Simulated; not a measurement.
Reactions of C₂H₆F₂Ge (`[CH3][GeH]([F])[CH2]F`).

Calculated with an electronic-structure code (gas phase, PBE0-D4/def2-TZVP geometries, no zero-point term in ΔE). CCSD(T)/CBS is the MP2 limit (def2-TZVPP, def2-QZVPP) plus CCSD(T) − MP2 in def2-TZVPP, frozen cores. This one scheme is used for every species, atoms too. DFT in def2-TZVPP. No spin–orbit coupling; open shells (•) take unrestricted orbitals. Spin–orbit coupling would lower the free atoms: a little for C, F; clearly for Ge. Bonds to Ge are less sure, by a few kJ/mol each and by 10 to 20 or more in all where they break to atoms, as the def2 sets lack core-valence functions. Scalar relativity is left out up to krypton. Each species was taken in one conformer, which may not be the lowest.

| reaction | PBE-D4 (eV) | PBE0-D4 (eV) | CCSD(T)/CBS(def2) (eV) |
| --- | --- | --- | --- |
| `[CH3][GeH]([F])[CH2]F` + `C[SiH](O)[SiH3]` → `[CH3][GeH]([OH])[F]` + `C[SiH]([SiH3])CF` | 0.26 | 0.28 | 0.31 |
| `[CH3][GeH]([F])[CH2]F` + `CCO[SiH](C)F` → `CC[O][GeH]([CH3])[F]` + `C[SiH](F)CF` | 0.55 | 0.58 | 0.58 |
| `[CH3][GeH]([F])[CH2]F` → `[CH3][GeH]([F])[F]` + `[CH2]` (triplet) | 3.07 | 2.93 | 2.89 |
| `[CH3][GeH]([F])[CH2]F` → `C[C](F)(F)[GeH3]` | 1.23 | 1.27 | 1.36 |
| `[CH3][GeH]([F])[CH2]F` + HCl → `[CH3][GeH]([F])[Cl]` + `CF` | -1.10 | -1.15 | -1.13 |
| `[CH3][GeH]([F])[CH2]F` → 2 C• + 2 F• + Ge• + 6 H• | 41.53 | 40.77 | 40.99 |
| `[CH3][GeH]([F])[CH2]F` + H₂ → `[CH3][GeH2][F]` + `CF` | -0.39 | -0.46 | -0.44 |
| `[CH3][GeH]([F])[CH2]F` + `OB[SiH3]` → `FCOB[SiH3]` + `[CH3][GeH2][F]` | 0.33 | 0.31 | 0.33 |
| `[CH3][GeH]([F])[CH2]F` → `[CH3][GeH2][CH](F)F` | 1.19 | 1.23 | 1.33 |
| `[CH3][GeH]([F])[CH2]F` + `O[SiH3]` → `F[CH2][GeH]([F])[SiH3]` + CH₃OH | 1.50 | 1.59 | 1.78 |

Largest T1 diagnostic: 0.014, for `OB[SiH3]`.

Wall-clock times of runs on species here (2 to 15 atoms): PBE-D4/def2-TZVPP single point (21 runs), 0.1 to 4.5 s each on 2 to 4 threads, plus one NVIDIA H100 GPU for 2 of the runs; PBE0-D4/def2-TZVP vibrational analysis (13 runs), 0.15 s to 2.7 min each on 2 to 4 threads. They ran on various AMD EPYC and Arm Neoverse processors (where recorded). Some hosts and some GPUs were shared, and the program was a development build.
